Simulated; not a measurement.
A set of 12 reactions (atomization), with CCSD(T)/CBS values in kJ/mol:

```
                                                         reaction       ΔE
                         `CCC(=N)[SiH3]` → 3 C• + 9 H• + N• + Si•   5186.8
                                         `CCF` → 2 C• + F• + 5 H•   3016.2
                      `C1[SiH2]N[SiH2]1` → C• + 7 H• + N• + 2 Si•   3839.4
                       `O[SiH2]OCF` → C• + F• + 5 H• + 2 O• + Si•   3790.5
                        `[SiH3]CC[SeH]` → 2 C• + 8 H• + Se• + Si•   4028.2
                               `C#[C][SnH2]`• → 2 C• + 3 H• + Sn•   1993.0
                                   `CCCCc1ccccc1` → 10 C• + 14 H•  10641.5
            `[NH2][Sn]([NH2])([NH2])[F]` → F• + 6 H• + 3 N• + Sn•   3615.5
`C[Si]1([SiH2]F)[AlH][GaH]1` → Al• + C• + F• + Ga• + 7 H• + 2 Si•   4034.5
                        `[CH2][GeH2][OH]`• → C• + Ge• + 5 H• + O•   2573.4
                `CC[SiH](F)[AlH2]` → Al• + 2 C• + F• + 8 H• + Si•   4512.8
                     `IC1CB[SiH2]1` → B• + 2 C• + 6 H• + I• + Si•   3779.7
```

Calculated with an electronic-structure code (gas phase, PBE0-D4/def2-TZVP geometries, no zero-point term in ΔE). CCSD(T)/CBS adds triple-zeta CCSD(T) − MP2 to the extrapolated MP2 energy (def2 sets, frozen cores). This one scheme is used for every species, atoms too. DFT in def2-TZVPP. B3LYP here is the variant with VWN-RPA as its local correlation; programs differ in this. Open shells (•) are unrestricted, without spin–orbit coupling. Spin–orbit coupling would lower the free atoms: a little for Al, B, C, F, O, Si; clearly for Ga, Ge, Se; strongly for I, Sn. Elements past krypton have def2 core potentials. Bonds to Ga, Ge, I, Se, Sn are less sure, by a few kJ/mol each and by 10 to 20 or more in all where they break to atoms, as the def2 sets lack core-valence functions. Scalar relativity is left out up to krypton. One conformer a species, not always the lowest. Close contacts that the SMILES don't draw, and that count in the energies: H···Al 1.92 Å in `C[Si]1([SiH2]F)[AlH][GaH]1`.

Task: Give the mean, mean absolute and largest difference (level minus CCSD(T)/CBS, kJ/mol) for: PBE-D4, r2SCAN-D4, PBE0-D4, ωB97X-V, ωB97M-V, B2PLYP, PBE0, B3LYP, HF/def2-TZVPP, SCS-MP2/def2-TZVPP, CCSD/def2-TZVPP, MP2/def2-QZVPP, MP2/CBS(def2), CCSD/CBS(def2). (An estimate is asked.)

Result: Computed: 
| level | mean | mean absolute | largest |
| --- | --- | --- | --- |
| PBE-D4 | 62.1 | 62.1 | 319.4 |
| r2SCAN-D4 | 3.3 | 20.4 | 78.0 |
| PBE0-D4 | -1.0 | 38.0 | 166.3 |
| ωB97X-V | 8.3 | 10.4 | 25.7 |
| ωB97M-V | -0.1 | 15.2 | 47.8 |
| B2PLYP | -54.4 | 54.4 | -99.3 |
| PBE0 | -22.4 | 42.9 | 114.4 |
| B3LYP | -51.0 | 51.0 | -125.6 |
| HF/def2-TZVPP | -1142.6 | 1142.6 | -2609.8 |
| SCS-MP2/def2-TZVPP | -69.5 | 69.5 | -120.7 |
| CCSD/def2-TZVPP | -169.6 | 169.6 | -389.1 |
| MP2/def2-QZVPP | 7.1 | 24.2 | 113.9 |
| MP2/CBS(def2) | 51.0 | 51.0 | 207.7 |
| CCSD/CBS(def2) | -61.4 | 61.4 | -162.8 |

The largest T1 diagnostic in the set is 0.019, for `C#[C][SnH2]`• (customary mark 0.045).

CCSD(T)/CBS is a level of theory with its own doubt, and the functionals carry their triple-zeta basis error, so these figures describe this set and don't rank the functionals.

Wall times of runs on species here (6 to 24 atoms): PBE-D4/def2-TZVPP single point (12 runs), 1.6 to 6 s each on 2 to 6 threads, plus one NVIDIA H100 GPU for 2 of the runs; r2SCAN-D4/def2-TZVPP single point (12 runs), 2.7 to 16 s each on 2 to 6 threads, plus one NVIDIA H100 GPU for 2 of the runs; B97M-V/def2-TZVPP single point (8 runs), 3.7 to 22 s each on 2 to 4 threads, plus one NVIDIA H100 GPU for one of the runs; wB97M-V/def2-TZVPP single point (12 runs), 4.1 to 24 s each on 2 to 6 threads, plus one NVIDIA H100 GPU for 2 of the runs; PBE0-D4/def2-TZVP relaxation (12 runs), 9.5 s to 2.8 min each on 2 to 6 threads, plus one NVIDIA H100 GPU for 2 of the runs; CCSD(T)/def2-TZVPP single point (12 runs), 7 s to 8.8 min each on 2 to 6 threads, plus one NVIDIA H100 GPU for 2 of the runs. They ran on various AMD EPYC, Arm Neoverse and Intel Xeon processors (where recorded). Some hosts and some GPUs were shared, so the times are rough. The program was a development build.
